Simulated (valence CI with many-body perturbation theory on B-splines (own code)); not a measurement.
The numbers below are computed, except where a source is named.
**Cn XCIX in three bases**

Level of theory: relativistic CI+MBPT: four valence electrons over a frozen Dirac-Fock core [Ne], a basis of 9 s, 9 p, 8 d, 6 f, 3 g, 1 h functions for each j, with the one-electron correlation potential Σ1, the two-electron term Σ2, the three-electron term Σ3, Breit, model QED; selected CI, second order for the rest, scaled by the run's own slope (own B-spline code, finite nucleus).

No measured spectrum was set against this ion. As an estimate, large intervals hold to a few tenths of a per cent, small ones and those within an open d or f shell to about a per cent. The start configuration was taken from a lighter ion of the sequence.

The reference run has the lowest level (3s^2 3p1/2^2) J=0 and an ionisation energy of 19337.5 eV. Its largest variational space holds 20000 state functions.

Levels are named by their leading jj configuration (3d3/2^4 stands for four electrons in 3d with j = 3/2), which in mixed levels can hold well under half, so a name can repeat and another be missing.

Changed runs:
A. basis 6 s, 6 p, 5 d, 3 f, 1 g
B. basis 5 s, 5 p, 4 d, 2 f

Excitation energies of the reference run in × 10³ cm⁻¹, and shifts in cm⁻¹:

```tsv
Level	Reference	A	B
(3s^2 3p1/2 3p3/2) J=1	24057	+61	-269
(3s^2 3p1/2 3p3/2) J=2	24160	+213	+192
(3s 3p1/2^2 3p3/2) J=2	26724	+60	-321
(3s 3p1/2^2 3p3/2) J=1	27010	+123	-41
(3s^2 3p1/2 3d3/2) J=2	27064	+304	+336
(3s^2 3p1/2 3d3/2) J=1	27829	+523	+1376
(3s 3p1/2^2 3d3/2) J=1	29809	+177	-21
(3s 3p1/2^2 3d3/2) J=2	29922	+312	+469
(3s^2 3p1/2 3d5/2) J=2	31744	+353	+567
(3s^2 3p1/2 3d5/2) J=3	31785	+520	+1077
(3s 3p1/2^2 3d5/2) J=3	34422	+332	+348
(3s 3p1/2^2 3d5/2) J=2	34638	+505	+1086
Ionisation energy (eV)	19337.5	-0.011	-0.12
```

Timing: 3 timed runs behind this took 16 to 49 s of wall time each, on one thread of Arm Neoverse N1. The hosts were shared with other jobs, which can slow a run.
